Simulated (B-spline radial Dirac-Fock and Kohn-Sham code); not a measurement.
Auger decay of the L3 hole in Ac⁶⁺

System: Ac⁶⁺ in the configuration [Xe] 4f14 5d10 6s2 6p3.

These are calculated numbers from an atomic code on a B-spline grid; the model is independent-particle rates on relativistic LDA orbitals of the hole state (multipoles up to L = 3, Coulomb Auger matrix elements, transition energies from Dirac-Fock). Kinetic energies are configuration averages from the vacuum level; the two-hole energies are estimated from single-hole states.

```tsv
transition	kinetic energy (eV)	width (meV)	share (%)
L3-M1M3	6787.4	133	3.0
L3-M2M3	7121.9	230	5.2
L3-M3M3	7865.1	263	6.0
L3-M3M4	8409.7	298	6.7
L3-M3M5	8566.6	387	8.8
L3-M4M5	9100.7	819	18.5
L3-M5M5	9254.7	515	11.7
L3-M4N5	11729.7	128	2.9
L3-M5N4	11843.9	156	3.5
L3-M5N5	11881.6	185	4.2
```

The listed channels hold 70 % of the non-radiative rate. Summed by principal shells, of 4.42 eV in all: LMM 64.4 %, LMN 26.9 %, LMO 4.7 %, LNN 2.6 %, LNO 0.9 %, LMP 0.3 %.
